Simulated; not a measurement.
CH₈Si₂, charge +1, doublet, geometry from GFN2-xTB (a state made from the parent by changing its charge; the spin is typed, not shown lowest). Base run: PBE0/STO-3G run with an electronic-structure code.

The input:
Input:
```yaml
crystal:
  periodic: [false, false, false]
  atoms:
    - {symbol: Si, position_ang: [1.45200079, 0.71313090, 0.00270046]}
    - {symbol: C, position_ang: [0.27522516, -0.85140181, -0.15436923]}
    - {symbol: Si, position_ang: [-1.59083831, -0.28364068, 0.07517120]}
    - {symbol: H, position_ang: [2.64889478, -0.13128355, -0.21992103]}
    - {symbol: H, position_ang: [1.16408409, 1.65523852, -1.06947553]}
    - {symbol: H, position_ang: [1.34545205, 1.27682876, 1.34095165]}
    - {symbol: H, position_ang: [0.53591313, -1.59239911, 0.59940417]}
    - {symbol: H, position_ang: [0.40596155, -1.32126551, -1.12768606]}
    - {symbol: H, position_ang: [-1.96221965, 0.63112564, -0.99501694]}
    - {symbol: H, position_ang: [-1.78085169, 0.25271588, 1.41541025]}
    - {symbol: H, position_ang: [-2.06485999, -1.67541277, -0.10765440]}
basis:
  gaussian:
    orbitals: STO-3G
hamiltonian:
  xc: pbe0
total_charge: 1
magnetization: {spin_polarized: true, initial_magnetization: 1}
```

The base run was repeated with changes; each row names its change, and settings that it needs were set with it.

```tsv
change	ΔE vs base (eV)	<S^2>
base	0.00	0.754
charge = 1; multiplicity = 4	11.53	3.754
charge = 1; multiplicity = 4; reference = restricted open-shell	11.57	3.750
charge = 3; multiplicity = 2	38.27	0.820
reference = restricted open-shell	0.03	0.750
charge = 2; multiplicity = 1	15.72	0.000
charge = 3; multiplicity = 2; reference = restricted open-shell	38.29	0.750
charge = 2; multiplicity = 3	16.40	2.007
charge = 1; multiplicity = 6	23.29	8.755
charge = 0; multiplicity = 1	-7.53	0.000
charge = 1; multiplicity = 6; reference = restricted open-shell	23.32	8.750
```

All states are at the same geometry, so the differences are vertical. Another spin state of an ion may lie lower. Anions depend strongly on diffuse functions, and one that lies above the neutral species isn't bound at this level. A row whose <S^2> is well above S(S+1) is a mixture of spin states.
